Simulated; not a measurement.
Species: the vanadium ion V4+. Configuration: [Ar] 3d1.

All-electron calculation, non-relativistic Kohn-Sham, PBE, spin-polarised, spherical densities, point nucleus; open shells are filled with parallel spins first. Program: a radial shooting solver on a logarithmic mesh with Libxc functionals.

Energy parts (hartree):
| part | energy |
|---|---|
| total | -940.02856 |
| kinetic | 939.29722 |
| electron-nucleus | -2189.87256 |
| Hartree | 353.86521 |
| exchange-correlation | -43.31843 |

Orbitals (lengths in bohr, moments of r in powers of bohr):
[
 {"orbital": "1s down", "occ.": "1", "eigenvalue (hartree)": "-197.7625", "<r^2>": "0.006032"},
 {"orbital": "1s up", "occ.": "1", "eigenvalue (hartree)": "-197.7623", "<r^2>": "0.006032"},
 {"orbital": "2s up", "occ.": "1", "eigenvalue (hartree)": "-23.97892", "<r^2>": "0.1142"},
 {"orbital": "2s down", "occ.": "1", "eigenvalue (hartree)": "-23.96058", "<r^2>": "0.1141"},
 {"orbital": "2p up", "occ.": "3", "eigenvalue (hartree)": "-20.54939", "<r^2>": "0.09322"},
 {"orbital": "2p down", "occ.": "3", "eigenvalue (hartree)": "-20.53546", "<r^2>": "0.09307"},
 {"orbital": "3s up", "occ.": "1", "eigenvalue (hartree)": "-4.51096", "<r^2>": "0.9884"},
 {"orbital": "3s down", "occ.": "1", "eigenvalue (hartree)": "-4.46333", "<r^2>": "0.9908"},
 {"orbital": "3p up", "occ.": "3", "eigenvalue (hartree)": "-3.55918", "<r^2>": "1.096"},
 {"orbital": "3p down", "occ.": "3", "eigenvalue (hartree)": "-3.51245", "<r^2>": "1.101"},
 {"orbital": "3d up", "occ.": "1", "eigenvalue (hartree)": "-2.05857", "<r^2>": "1.405"},
 {"orbital": "3d down", "occ.": "0", "eigenvalue (hartree)": "-2.01332", "<r^2>": "1.423"}
]

The highest occupied level is 3d up at -56.017 eV. Virial ratio -V/T = 2.00078.

Cost: the calculation behind this needed 0.12 s of wall time on one thread (processor not recorded).
